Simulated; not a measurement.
Consider the homolysis of the F–Ga bond: `C[O][Ga]([F])[F]` → F• + `C[O][Ga][F]`•.

Gas-phase electronic energies from the program, PBE0-D4/def2-TZVP geometries. CCSD(T)/CBS adds triple-zeta CCSD(T) − MP2 to the extrapolated MP2 energy (def2 sets, frozen cores). This one scheme is used for every species, atoms too. Functionals use def2-TZVPP. No spin–orbit coupling; open shells (•) take unrestricted orbitals. Spin–orbit coupling would lower the free atoms: a little for F. Bonds to Ga are less sure, by a few kJ/mol each and by 10 to 20 or more in all where they break to atoms, as the def2 sets lack core-valence functions. Scalar relativity is left out up to krypton. Each species was taken in one conformer, which may not be the lowest.

`C[O][Ga]([F])[F]`:

Z-matrix (Å, degrees):
```
C
O 1 1.417
H 1 1.095 2 113.3
H 1 1.093 2 109.0 3 -120.8
H 1 1.093 2 109.1 3 120.8
Ga 2 1.750 1 122.4 3 -0.2
F 6 1.729 2 121.3 1 -180.0
F 6 1.739 2 121.5 1 0.1
```

`C[O][Ga][F]`•:

Z-matrix (Å, degrees):
```
C
O 1 1.416
H 1 1.094 2 109.3
H 1 1.095 2 113.3 3 120.7
H 1 1.094 2 109.2 3 -118.5
Ga 2 1.790 1 120.8 3 -120.8
F 6 1.770 2 116.1 1 0.2
```

CCSD(T)/CBS gives +5.62 eV.

Q: Another level gave +5.19 eV. Which?
A. r2SCANh-D4/def2-TZVPP
B. r2SCAN/def2-TZVPP
C. SCS-MP2/def2-TZVPP
D. r2SCAN0-D4/def2-TZVPP

A: D. r2SCAN0-D4 5.19, SCS-MP2/def2-TZVPP 5.64, r2SCANh-D4 5.28, r2SCAN 5.34 eV.

Largest T1 diagnostic among the species: 0.017.

From BLYP to BHLYP (50 % exact exchange), in def2-TZVPP and without D4, ΔE moves by −0.20 eV: exact exchange takes away binding that semilocal exchange gives to molecules. At CCSD(T), def2-SVP lies −0.32 eV from the extrapolated value and def2-TZVPP −0.16 eV: correlation converges slowly with the basis, and small sets miss more of it in the bonded molecule than in its fragments. The D4 term adds +0.03 eV with B3LYP and +0.02 eV with PBE0; it sums over pairs of atoms, weighted by their polarisabilities, and B3LYP, whose exchange is more repulsive, gets the larger term.

B3LYP here is the variant with VWN-RPA as its local correlation; programs differ in this.

CCSD(T)/CBS has its own doubt, a few kJ/mol and more with outer-core shells, so smaller differences from it don't rank the levels.

Wall-clock times of runs on species here (7 to 8 atoms): PBE0-D4/def2-TZVPP single point (2 runs), 7 to 10 s each on 2 to 4 threads; r2SCANh-D4/def2-TZVPP single point (2 runs), 11 to 16 s each on 2 to 4 threads; r2SCAN0-D4/def2-TZVPP single point (2 runs), 10 to 22 s each on 2 to 4 threads; CCSD(T)/def2-TZVPP single point (2 runs), 19 s to 3.3 min each on 2 to 4 threads, plus one NVIDIA H100 GPU for one of the runs; PBE0-D4/def2-TZVP relaxation (2 runs), 2 to 2.6 min each on 2 to 4 threads; PBE0-D4/def2-TZVP vibrational analysis (2 runs), 4.4 to 5.2 min each on 2 to 4 threads. The processor wasn't recorded. Some GPUs were shared with other jobs. The program was a development build.
